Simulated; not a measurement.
Consider the formal exchange of groups at the Si–S bond: `[AlH2][SiH2]S` + `C1[SiH2][SiH2]1` → `[AlH2][SiH2][SiH]1C[SiH2]1` + H₂S.

Computed with an electronic-structure code on PBE0-D4/def2-TZVP structures; ΔE is electronic, products minus reactants. CBS: MP2 limit from def2 TZ/QZ plus the TZ coupled-cluster correction, frozen cores. This one scheme is used for every species. Each species was taken in one conformer, which may not be the lowest. Close contacts that the SMILES don't draw, and that count in the energies: H···Al 1.99 Å in `[AlH2][SiH2][SiH]1C[SiH2]1`.

```json
{"level": "HF/def2-TZVPP", "ΔE (kJ/mol)": "60.3"}
{"level": "MP2/def2-QZVPP", "ΔE (kJ/mol)": "16.4"}
```

(1) What does CCSD(T)/CBS give? (Estimate.)

Largest T1 diagnostic among the species: 0.014.

Results:

(1) The program gave: +13.3 kJ/mol. The listed levels differ from it by 47.0, 3.1 kJ/mol.

In def2-TZVPP, CCSD(T) changes the Hartree–Fock value by −48.2 kJ/mol (the triples alone add −7.9 kJ/mol) and MP2 changes it by −44.7 kJ/mol. From PBE to PBE0 (25 % exact exchange), in def2-TZVPP and without D4, ΔE moves by +4.4 kJ/mol.

CCSD(T)/CBS has its own doubt, a few kJ/mol and more with outer-core shells, so smaller differences from it don't rank the levels.

Wall-clock times of runs on species here (3 to 14 atoms): PBE0-D4/def2-TZVPP single point (4 runs), 0.25 to 4.1 s each on 2 to 4 threads; PBE0-D4/def2-TZVP vibrational analysis (3 runs), 2.9 to 91 s each on 2 threads. They ran on various AMD EPYC and Arm Neoverse processors (where recorded). Some hosts were shared with other jobs. The program was a development build.
